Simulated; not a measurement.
`S[SiH2][GeH3]` + `OBCCl` → `ClC[SiH2][GeH3]` + `OBS`  (redistribution)

Computed with an electronic-structure code on PBE0-D4/def2-TZVP structures; ΔE is electronic, products minus reactants. CBS: MP2 limit from def2 TZ/QZ plus the TZ coupled-cluster correction, frozen cores. Functionals use def2-TZVPP. For Ge outer-core shells are correlated without core-valence functions, which leaves a few kJ/mol of doubt a bond. Scalar relativity is left out up to krypton. One conformer a species, not always the lowest.

| level | ΔE (kcal/mol) |
| --- | --- |
| PBE | 2.5 |
| r2SCAN | 2.4 |
| HF/def2-TZVPP | 2.8 |
| MP2/def2-TZVPP | 1.5 |

**Question.** What does CCSD(T)/CBS give? (Best estimate.)

**Answer.** The calculation gave: +2.3 kcal/mol. The listed levels differ from it by 0.2, 0.1, 0.5, -0.8 kcal/mol.

Largest T1 diagnostic among the species: 0.013.

In def2-TZVPP, CCSD(T) changes the Hartree–Fock value by −1.2 kcal/mol (the triples alone add −0.2 kcal/mol) and MP2 changes it by −1.4 kcal/mol.

CCSD(T)/CBS has its own doubt, a few kJ/mol and more with outer-core shells, so smaller differences from it don't rank the levels.

Wall-clock times of runs on species here (6 to 11 atoms): PBE0-D4/def2-TZVPP single point (4 runs), 0.85 to 8.5 s each; CCSD(T)/def2-TZVPP single point (4 runs), 6 s to 3.8 min each. They ran on 2 to 4 threads of various Arm Neoverse processors (where recorded). Some hosts were shared, and the program was a development build.
